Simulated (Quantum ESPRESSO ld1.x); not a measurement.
ld1.x (Quantum ESPRESSO 7.5) input

```
 &input
    zed=91.0,
    iswitch=1,
    rel=2,
    dft='REVPBE',
    config='[Rn] 5f1 7p1',
    rel_dist='average',
    verbosity='high',
    lsmall=.true.,
    prefix='ld1',
    max_out_wfc=37,
    file_charge='ld1.rho',
 /
```

Command: `OMP_NUM_THREADS=1 ld1.x < ld1.in > ld1.out`

Output (excerpt):

```
     Program LD1 v.7.5 starts

     --------------------------- All-electron run ----------------------------

     dirac relativistic calculation

     atomic number is 91.00
     dft =REVPBE   lsd =0 sic =0 latt =0  beta=0.20 tr2=1.0E-14
     Exchange-correlation= REVPBE
                           (   1   4   4   4   0   0   0)
     mesh =2141 r(mesh) = 100.39782 a.u. xmin = -8.00 dx = 0.00800
     1 Ry =  13.60569312 eV, c = 137.03599908

     n l j   nl                  e(Ry)          e(Ha)          e(eV)
     Spin orbit split results
     1 0 0.5 1S 1( 2.00)   -8292.587588673   -4146.293794336-112826.4019270
     2 0 0.5 2S 1( 2.00)   -1544.015820457    -772.007910228 -21007.4054302
     2 1 0.5 2P 1( 2.00)   -1487.910933580    -743.955466790 -20244.0595566
     2 1 1.5 2P 1( 4.00)   -1221.304281979    -610.652140990 -16616.6912704
     3 0 0.5 3S 1( 2.00)    -389.901439573    -194.950719787  -5304.8793350
     3 1 0.5 3P 1( 2.00)    -364.515582325    -182.257791162  -4959.4871517
     3 1 1.5 3P 1( 4.00)    -303.263014954    -151.631507477  -4126.1035170
     4 0 0.5 4S 1( 2.00)    -100.259791432     -50.129895716  -1364.1039548
     4 1 0.5 4P 1( 2.00)     -88.880545815     -44.440272907  -1209.2814310
     4 1 1.5 4P 1( 4.00)     -73.002689278     -36.501344639   -993.2521875
     3 2 1.5 3D 1( 4.00)    -263.104537561    -131.552268781  -3579.7195973
     3 2 2.5 3D 1( 6.00)    -250.613648171    -125.306824086  -3409.7723895
     5 0 0.5 5S 1( 2.00)     -23.787104240     -11.893552120   -323.6400406
     5 1 0.5 5P 1( 2.00)     -19.419036154      -9.709518077   -264.2094467
     5 1 1.5 5P 1( 4.00)     -15.719565016      -7.859782508   -213.8755776
     4 2 1.5 4D 1( 4.00)     -54.890040457     -27.445020228   -746.8170460
     4 2 2.5 4D 1( 6.00)     -51.962850978     -25.981425489   -706.9906042
     6 0 0.5 6S 1( 2.00)      -5.409629738      -2.704814869    -73.6017621
     5 2 1.5 5D 1( 4.00)      -9.337172455      -4.668586228   -127.0387031
     5 2 2.5 5D 1( 6.00)      -8.788432410      -4.394216205   -119.5727144
     4 3 2.5 4F 1( 6.00)     -28.187217244     -14.093608622   -383.5066278
     4 3 3.5 4F 1( 8.00)     -27.432545790     -13.716272895   -373.2387996
     6 1 0.5 6P 1( 2.00)      -4.115993115      -2.057996557    -56.0009392
     6 1 1.5 6P 1( 4.00)      -3.450776712      -1.725388356    -46.9502090
     5 3 2.5 5F 1( 0.43)      -2.262385760      -1.131192880    -30.7813264
     5 3 3.5 5F 1( 0.57)      -2.200580043      -1.100290021    -29.9404168
     7 1 0.5 7P 1( 0.33)      -1.402141554      -0.701070777    -19.0771077
     7 1 1.5 7P 1( 0.67)      -1.272652680      -0.636326340    -17.3153218
     Averaged results
     1 0     1S 1( 2.00)   -8292.587588673   -4146.293794336-112826.4019270
     2 0     2S 1( 2.00)   -1544.015820457    -772.007910228 -21007.4054302
     2 1     2P 1( 6.00)   -1310.173165846    -655.086582923 -17825.8140325
     3 0     3S 1( 2.00)    -389.901439573    -194.950719787  -5304.8793350
     3 1     3P 1( 6.00)    -323.680537411    -161.840268705  -4403.8980619
     4 0     4S 1( 2.00)    -100.259791432     -50.129895716  -1364.1039548
     4 1     4P 1( 6.00)     -78.295308124     -39.147654062  -1065.2619353
     3 2     3D 1(10.00)    -255.610003927    -127.805001964  -3477.7512726
     5 0     5S 1( 2.00)     -23.787104240     -11.893552120   -323.6400406
     5 1     5P 1( 6.00)     -16.952722062      -8.476361031   -230.6535340
     4 2     4D 1(10.00)     -53.133726770     -26.566863385   -722.9211809
     6 0     6S 1( 2.00)      -5.409629738      -2.704814869    -73.6017621
     5 2     5D 1(10.00)      -9.007928428      -4.503964214   -122.5591099
     4 3     4F 1(14.00)     -27.755976413     -13.877988206   -377.6392974
     6 1     6P 1( 6.00)      -3.672515513      -1.836257756    -49.9671191
     5 3     5F 1( 1.00)      -2.227068207      -1.113534104    -30.3008066
     7 1     7P 1( 1.00)      -1.315815638      -0.657907819    -17.9025838

     final scf error:  9.2E-15 reached in  34 iterations

     Etot =  -54601.645247 Ry,  -27300.822624 Ha, -742893.229243 eV

     Ekin =   66619.967663 Ry,   33309.983831 Ha,  906410.835881 eV
     Encl = -140496.191504 Ry,  -70248.095752 Ha,-1911548.066552 eV
     Eh   =   20211.851778 Ry,   10105.925889 Ha,  274996.252743 eV
     Exc  =    -937.273184 Ry,    -468.636592 Ha,  -12752.251315 eV

     normalization and overlap integrals

     s(1S/1S) =  1.000000  <r> =   0.0139  <r2> =    0.0003  r(max) =   0.0083
     LC norm =  0.87554016 + SC norm =  0.12445984 =  1.00000000
     s(2S/2S) =  1.000000  <r> =   0.0574  <r2> =    0.0040  r(max) =   0.0491
     LC norm =  0.97074618 + SC norm =  0.02925382 =  1.00000000
     s(2P/2P) =  1.000000  <r> =   0.0466  <r2> =    0.0028  r(max) =   0.0359
     LC norm =  0.97064593 + SC norm =  0.02935407 =  1.00000000
     s(2P/2P) =  1.000000  <r> =   0.0567  <r2> =    0.0039  r(max) =   0.0442
     LC norm =  0.97508326 + SC norm =  0.02491674 =  1.00000000
     s(3S/3S) =  1.000000  <r> =   0.1495  <r2> =    0.0257  r(max) =   0.1388
     LC norm =  0.98997876 + SC norm =  0.01002124 =  1.00000000
     s(3P/3P) =  1.000000  <r> =   0.1406  <r2> =    0.0232  r(max) =   0.1291
     LC norm =  0.99003350 + SC norm =  0.00996650 =  1.00000000
     s(3P/3P) =  1.000000  <r> =   0.1588  <r2> =    0.0293  r(max) =   0.1468
     LC norm =  0.99133599 + SC norm =  0.00866401 =  1.00000000
     s(4S/4S) =  1.000000  <r> =   0.3256  <r2> =    0.1198  r(max) =   0.3089
     LC norm =  0.99638368 + SC norm =  0.00361632 =  1.00000000
     s(4P/4P) =  1.000000  <r> =   0.3242  <r2> =    0.1198  r(max) =   0.3064
     LC norm =  0.99648741 + SC norm =  0.00351259 =  1.00000000
     s(4P/4P) =  1.000000  <r> =   0.3605  <r2> =    0.1476  r(max) =   0.3400
     LC norm =  0.99698822 + SC norm =  0.00301178 =  1.00000000
     s(3D/3D) =  1.000000  <r> =   0.1370  <r2> =    0.0220  r(max) =   0.1136
     LC norm =  0.99144479 + SC norm =  0.00855521 =  1.00000000
     s(3D/3D) =  1.000000  <r> =   0.1424  <r2> =    0.0237  r(max) =   0.1173
     LC norm =  0.99177289 + SC norm =  0.00822711 =  1.00000000
     s(5S/5S) =  1.000000  <r> =   0.6823  <r2> =    0.5203  r(max) =   0.6448
     LC norm =  0.99885502 + SC norm =  0.00114498 =  1.00000000
     s(5P/5P) =  1.000000  <r> =   0.7111  <r2> =    0.5678  r(max) =   0.6657
     LC norm =  0.99894866 + SC norm =  0.00105134 =  1.00000000
     s(5P/5P) =  1.000000  <r> =   0.7897  <r2> =    0.6998  r(max) =   0.7387
     LC norm =  0.99911653 + SC norm =  0.00088347 =  1.00000000
     s(4D/4D) =  1.000000  <r> =   0.3578  <r2> =    0.1476  r(max) =   0.3293
     LC norm =  0.99719756 + SC norm =  0.00280244 =  1.00000000
     s(4D/4D) =  1.000000  <r> =   0.3688  <r2> =    0.1565  r(max) =   0.3373
     LC norm =  0.99731978 + SC norm =  0.00268022 =  1.00000000
     s(6S/6S) =  1.000000  <r> =   1.4833  <r2> =    2.4499  r(max) =   1.3787
     LC norm =  0.99971115 + SC norm =  0.00028885 =  1.00000000
     s(5D/5D) =  1.000000  <r> =   0.8880  <r2> =    0.8952  r(max) =   0.8002
     LC norm =  0.99930365 + SC norm =  0.00069635 =  1.00000000
     s(5D/5D) =  1.000000  <r> =   0.9158  <r2> =    0.9521  r(max) =   0.8262
     LC norm =  0.99934006 + SC norm =  0.00065994 =  1.00000000
     s(4F/4F) =  1.000000  <r> =   0.3596  <r2> =    0.1518  r(max) =   0.2897
     LC norm =  0.99766275 + SC norm =  0.00233725 =  1.00000000
     s(4F/4F) =  1.000000  <r> =   0.3651  <r2> =    0.1563  r(max) =   0.2920
     LC norm =  0.99771275 + SC norm =  0.00228725 =  1.00000000
     s(6P/6P) =  1.000000  <r> =   1.6381  <r2> =    2.9980  r(max) =   1.4935
     LC norm =  0.99976341 + SC norm =  0.00023659 =  1.00000000
     s(6P/6P) =  1.000000  <r> =   1.8317  <r2> =    3.7461  r(max) =   1.6705
     LC norm =  0.99980838 + SC norm =  0.00019162 =  1.00000000
     s(5F/5F) =  1.000000  <r> =   1.3879  <r2> =    2.2999  r(max) =   1.0759
     LC norm =  0.99969640 + SC norm =  0.00030360 =  1.00000000
     s(5F/5F) =  1.000000  <r> =   1.4156  <r2> =    2.3937  r(max) =   1.0932
     LC norm =  0.99970734 + SC norm =  0.00029266 =  1.00000000
     s(7P/7P) =  1.000000  <r> =   3.7180  <r2> =   15.3142  r(max) =   3.4873
     LC norm =  0.99994678 + SC norm =  0.00005322 =  1.00000000
     s(7P/7P) =  1.000000  <r> =   4.0596  <r2> =   18.2266  r(max) =   3.8387
     LC norm =  0.99995431 + SC norm =  0.00004569 =  1.00000000

     LC charge = 87.27323058 + SC charge =  0.72676942 = 88.00000000

     ------------------------ End of All-electron run ------------------------
```

Run on one thread of a shared host, so times are rough (Intel(R) Xeon(R) Processor @ 2.60GHz): 0.92 s of CPU time, 0.96 s wall, 34 iterations on 2141 mesh points.
